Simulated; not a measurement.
Computed with an electronic-structure code on PBE0-D4/def2-TZVP structures; ΔE is electronic, products minus reactants. CCSD(T)/CBS is the MP2 limit (def2-TZVPP, def2-QZVPP) plus CCSD(T) − MP2 in def2-TZVPP, frozen cores. DFT in def2-TZVPP. B3LYP here is the variant with VWN-RPA as its local correlation; programs differ in this. HSE06 is defined as in plane-wave codes. def2 core potentials past Kr. For Sn outer-core shells are correlated without core-valence functions, which leaves a few kJ/mol of doubt a bond. One conformer a species, not always the lowest.

Reaction (formal exchange of groups at the Si–Sn bond): `[F][Sn]([F])([SiH3])[Cl]` + `CC(N)F` → `NC(F)[SiH3]` + `[CH3][Sn]([F])([F])[Cl]`

```json
{"level": "LDA (SPW92)", "ΔE (kJ/mol)": "52.9", "difference from CCSD(T)/CBS": "11.8"}
{"level": "PBE-D4", "ΔE (kJ/mol)": "47.7", "difference from CCSD(T)/CBS": "6.6"}
{"level": "BLYP-D4", "ΔE (kJ/mol)": "42.4", "difference from CCSD(T)/CBS": "1.3"}
{"level": "r2SCAN-D4", "ΔE (kJ/mol)": "46.1", "difference from CCSD(T)/CBS": "5.0"}
{"level": "PBE0-D4", "ΔE (kJ/mol)": "49.4", "difference from CCSD(T)/CBS": "8.3"}
{"level": "B3LYP-D4", "ΔE (kJ/mol)": "45.0", "difference from CCSD(T)/CBS": "3.9"}
{"level": "r2SCANh-D4", "ΔE (kJ/mol)": "47.0", "difference from CCSD(T)/CBS": "5.9"}
{"level": "r2SCAN0-D4", "ΔE (kJ/mol)": "48.3", "difference from CCSD(T)/CBS": "7.2"}
{"level": "HSE06-D4", "ΔE (kJ/mol)": "49.4", "difference from CCSD(T)/CBS": "8.3"}
{"level": "CAM-B3LYP-D4", "ΔE (kJ/mol)": "44.6", "difference from CCSD(T)/CBS": "3.5"}
{"level": "ωB97X-V", "ΔE (kJ/mol)": "43.9", "difference from CCSD(T)/CBS": "2.8"}
{"level": "ωB97M-V", "ΔE (kJ/mol)": "41.4", "difference from CCSD(T)/CBS": "0.3"}
{"level": "B2PLYP", "ΔE (kJ/mol)": "42.8", "difference from CCSD(T)/CBS": "1.7"}
{"level": "PBE-QIDH", "ΔE (kJ/mol)": "45.9", "difference from CCSD(T)/CBS": "4.8"}
{"level": "PBE", "ΔE (kJ/mol)": "48.4", "difference from CCSD(T)/CBS": "7.3"}
{"level": "revPBE", "ΔE (kJ/mol)": "46.8", "difference from CCSD(T)/CBS": "5.7"}
{"level": "BLYP", "ΔE (kJ/mol)": "44.4", "difference from CCSD(T)/CBS": "3.3"}
{"level": "r2SCAN", "ΔE (kJ/mol)": "46.2", "difference from CCSD(T)/CBS": "5.1"}
{"level": "PBE0", "ΔE (kJ/mol)": "50.0", "difference from CCSD(T)/CBS": "8.9"}
{"level": "B3LYP", "ΔE (kJ/mol)": "46.3", "difference from CCSD(T)/CBS": "5.2"}
{"level": "r2SCANh", "ΔE (kJ/mol)": "47.1", "difference from CCSD(T)/CBS": "6.0"}
{"level": "r2SCAN0", "ΔE (kJ/mol)": "48.4", "difference from CCSD(T)/CBS": "7.3"}
{"level": "BHLYP", "ΔE (kJ/mol)": "47.9", "difference from CCSD(T)/CBS": "6.8"}
{"level": "CAM-B3LYP", "ΔE (kJ/mol)": "45.0", "difference from CCSD(T)/CBS": "3.9"}
{"level": "LC-ωPBE", "ΔE (kJ/mol)": "43.7", "difference from CCSD(T)/CBS": "2.6"}
{"level": "HF/def2-SVP", "ΔE (kJ/mol)": "60.9", "difference from CCSD(T)/CBS": "19.8"}
{"level": "MP2/def2-SVP", "ΔE (kJ/mol)": "51.5", "difference from CCSD(T)/CBS": "10.4"}
{"level": "CCSD/def2-SVP", "ΔE (kJ/mol)": "57.0", "difference from CCSD(T)/CBS": "15.9"}
{"level": "CCSD(T)/def2-SVP", "ΔE (kJ/mol)": "56.4", "difference from CCSD(T)/CBS": "15.3"}
{"level": "HF/def2-TZVPP", "ΔE (kJ/mol)": "49.0", "difference from CCSD(T)/CBS": "7.9"}
{"level": "MP2/def2-TZVPP", "ΔE (kJ/mol)": "37.5", "difference from CCSD(T)/CBS": "-3.6"}
{"level": "SCS-MP2/def2-TZVPP", "ΔE (kJ/mol)": "38.0", "difference from CCSD(T)/CBS": "-3.1"}
{"level": "CCSD/def2-TZVPP", "ΔE (kJ/mol)": "41.4", "difference from CCSD(T)/CBS": "0.3"}
{"level": "CCSD(T)/def2-TZVPP", "ΔE (kJ/mol)": "39.6", "difference from CCSD(T)/CBS": "-1.5"}
{"level": "HF/def2-QZVPP", "ΔE (kJ/mol)": "48.7", "difference from CCSD(T)/CBS": "7.6"}
{"level": "MP2/def2-QZVPP", "ΔE (kJ/mol)": "38.2", "difference from CCSD(T)/CBS": "-2.9"}
{"level": "SCS-MP2/def2-QZVPP", "ΔE (kJ/mol)": "38.7", "difference from CCSD(T)/CBS": "-2.4"}
{"level": "HF/CBS(def2)", "ΔE (kJ/mol)": "48.7", "difference from CCSD(T)/CBS": "7.6"}
{"level": "MP2/CBS(def2)", "ΔE (kJ/mol)": "38.9", "difference from CCSD(T)/CBS": "-2.2"}
{"level": "CCSD/CBS(def2)", "ΔE (kJ/mol)": "42.8", "difference from CCSD(T)/CBS": "1.7"}
{"level": "CCSD(T)/CBS", "ΔE (kJ/mol)": "41.1", "difference from CCSD(T)/CBS": "0"}
```

Largest T1 diagnostic among the species: 0.014.

In def2-TZVPP, CCSD(T) changes the Hartree–Fock value by −9.3 kJ/mol (the triples alone add −1.7 kJ/mol) and MP2 changes it by −11.5 kJ/mol. From BLYP to BHLYP (50 % exact exchange), in def2-TZVPP and without D4, ΔE moves by +3.6 kJ/mol.

CCSD(T)/CBS has its own doubt, a few kJ/mol and more with outer-core shells, so smaller differences from it don't rank the levels.

Wall-clock times of runs on species here (8 to 10 atoms): BLYP-D4/def2-TZVPP single point (4 runs), 2.1 to 2.7 s each on 2 to 4 threads; PBE0-D4/def2-TZVPP single point (4 runs), 3.1 to 4.2 s each on 2 to 4 threads; r2SCAN-D4/def2-TZVPP single point (4 runs), 5.5 to 6.5 s each on 2 to 4 threads; wB97X-V/def2-TZVPP single point (4 runs), 8.5 to 11 s each on 2 to 4 threads; MP2/def2-QZVPP single point (4 runs), 2.4 to 29 s each on 2 to 4 threads, plus one NVIDIA H100 GPU for one of the runs; PBE0-D4/def2-TZVP vibrational analysis (3 runs), 1.9 to 2.5 min each on 2 to 4 threads. They ran on various AMD EPYC and Arm Neoverse processors. The hosts and some GPUs were shared, so the times are rough. The program was a development build.
